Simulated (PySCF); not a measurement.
PySCF was given this input:
```python
from pyscf import gto, scf, dft

mol = gto.Mole()
mol.atom = '''
    C     1.822494    0.427937   -0.096667
    C     0.554327   -0.407377    0.014113
    N    -0.595356    0.397684   -0.060654
    C    -1.832860   -0.248655    0.111885
    H     2.701996   -0.210383   -0.061831
    H     1.819861    0.981001   -1.031520
    H     1.868455    1.141595    0.721125
    H     0.536184   -1.165969   -0.792569
    H     0.564161   -0.994438    0.952956
    H    -2.371269    0.242331    0.931371
    H    -1.771973   -1.328235    0.312701
    H    -2.443683   -0.081121   -0.783638
'''
mol.basis = 'def2-tzvpd'
mol.charge = 0
mol.spin = 1
mol.verbose = 5
mol.build()

mf = dft.UKS(mol)
mf.xc = 'b3lyp'
mf = mf.density_fit(auxbasis='def2-universal-jkfit')
mf.kernel()
mf.analyze()
```

Task: What <S^2> does PySCF with DF-B3LYP/def2-TZVPD give?

Result: 0.754

Task: What is the computed HOMO energy (DF-B3LYP/def2-TZVPD)?

Result: -6.57 eV

Task: Give the number of basis functions at the level DF-B3LYP/def2-TZVPD.

Result: 220

Task: What dipole moment does DF-B3LYP/def2-TZVPD give?

Result: 1.44 D

These values belong to the state on which the SCF converged, which isn't shown to be the lowest.
